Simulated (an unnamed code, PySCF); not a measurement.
Ways to break one bond of SC1CCCCC1:

A. SC1CCCCC1 → SC1[CH]CCCC1 + H atom
B. SC1CCCCC1 -> SC1C[CH]CCC1 + H atom

Quantity: bond dissociation energy (enthalpy at 298 K, with B3LYP-D3(BJ) rigid-rotor harmonic-oscillator terms), kcal/mol. Each molecule is optimised on its own at B3LYP-D3(BJ)/def2-TZVP (unnamed code), one conformer each, not searched for the lowest. Frequencies are from the unnamed code or PySCF. Cores are frozen in the correlated levels unless marked. Open shells are spin-unrestricted. Spin-orbit coupling is left out. Non-relativistic. CBS marks a two-point X^-3 extrapolation of the correlation energy; Hartree-Fock from the larger set. [CCSD(T)-MP2]/basis is that difference in the basis named.

|  | LC-wPBE/def2-TZVPD (unnamed code) | MP2/6-31G* (unnamed code) | CCSD(T)/6-31G* (unnamed code) | RI-MP2/CBS(cc-pV(T+d)Z,cc-pV(Q+d)Z)+[CCSD(T)-MP2]/cc-pV(T+d)Z (unnamed code) |
|---|---|---|---|---|
| A | 99.9 | 97.9 | 96.9 | ___ |
| B | 94.1 | 91.6 | 91.4 | ___ |

Problem. Some entries are withheld; supply them.

Solution. 
- A, RI-MP2/CBS(cc-pV(T+d)Z,cc-pV(Q+d)Z)+[CCSD(T)-MP2]/cc-pV(T+d)Z (unnamed code): 104.5
- B, RI-MP2/CBS(cc-pV(T+d)Z,cc-pV(Q+d)Z)+[CCSD(T)-MP2]/cc-pV(T+d)Z (unnamed code): 99.7
